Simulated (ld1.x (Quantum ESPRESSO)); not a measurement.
**How hard is this uranium TM potential?**

U, norm-conserving Troullier–Martins (Kleinman–Bylander form), made with ld1.x (Quantum ESPRESSO) 7.5 (LDA (PZ), scalar-relativistic). Core [Xe] 4f14 5d10 6s2, reference 5f3 6p6 6d1 7s0 7p0 (charge +2). Waves: 6p (bound): rc 2.95 bohr; 6d (bound): rc 2.20 bohr; 5f (bound): rc 1.55 bohr; 7s (bound, empty): rc 3.30 bohr. Local part: the s channel. Core correction: a·sin(br)/r model core, default radius (core density twice the valence density).

The pseudo-atom Hamiltonian at the reference potential is diagonalised in spherical Bessel functions j_l(qr) that vanish at 20 bohr, with q² up to the cutoff. All-electron valence levels (Ry): 6p -2.6817, 7p -0.7472, 6d -1.0593, 5f -1.2183, 7s -1.1145.

How do the lowest levels (Ry) of each channel move with the cutoff, and are there ghosts?

```csv
cutoff (Ry),p #1,p #2,d #1,f #1,s #1,Σ f·Δε (mRy)
8,-2.6728,-0.6946,-1.0543,-0.3251,-1.1134,2737.8
15,-2.6812,-0.6949,-1.0586,-0.3261,-1.1144,2680.4
25,-2.6817,-0.6949,-1.0592,-0.3318,-1.1145,2659.4
40,-2.6817,-0.6949,-1.0593,-0.4331,-1.1145,2355.6
50,-2.6817,-0.6949,-1.0593,-0.8094,-1.1145,1226.5
70,-2.6817,-0.6949,-1.0593,-1.1473,-1.1145,212.8
100,-2.6817,-0.6949,-1.0593,-1.2169,-1.1145,4.1
140,-2.6817,-0.6949,-1.0593,-1.2182,-1.1145,0.2
400,-2.6817,-0.6949,-1.0593,-1.2183,-1.1145,0.0
```

Result: no extra level below or beside the all-electron valence levels (p, d, f, s tested); 10 mRy is reached at 100 Ry and 1 mRy at 110 Ry.

Its largest configuration-test error is -524 meV.

The calculation behind this took 2.7 s of wall time on one thread (processor not recorded).
